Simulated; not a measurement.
Effect of the nuclear size on neutral oganesson, [Rn] 5f14 6d10 7s2 7p6. All-electron calculation, Dirac Kohn-Sham, PBE, spin-unpolarised, spherical densities, finite nucleus; Fermi nuclear charge, rms radius 6.14 fm. Program: a radial shooting solver on a logarithmic mesh with Libxc functionals. The rms radius is varied about that value; shifts are against it.

rms radius (fm),total energy shift (eV),density at nucleus (e/bohr^3),1s1/2 shift (meV),2s1/2 shift (meV),6s1/2 shift (meV),6p1/2 shift (meV),7s1/2 shift (meV),7p1/2 shift (meV),7p3/2 shift (meV)
5.4358,-1080,6.95e+07,-371000,-85500,-497,-96.7,-87.4,-11.9,3.44
5.8468,-446,6.427e+07,-153000,-35200,-204,-39.9,-35.9,-4.89,1.42
6.1352,0,6.103e+07,0.000,0.000,0.000,0.000,0.000,0.000,0.000
6.5953,708,5.647e+07,243000,55800,324,63.6,56.9,7.80,-2.26
7.4543,2020,4.949e+07,694000,159000,923,182,162,22.3,-6.46

Slopes of the eigenvalues against <r^2> in GHz/fm^2, as finite differences over the two radii next to the reference (eigenvalue slopes, not the field-shift constants of lines): 1s1/2 1.03e+07, 2s1/2 2360000, 6s1/2 13700, 6p1/2 2690, 7s1/2 2410, 7p1/2 329, 7p3/2 -95.3.

Time and hardware: 5 timed runs behind this took 0.29 to 0.3 s of wall time each (median 0.29 s), on one thread (processor not recorded).
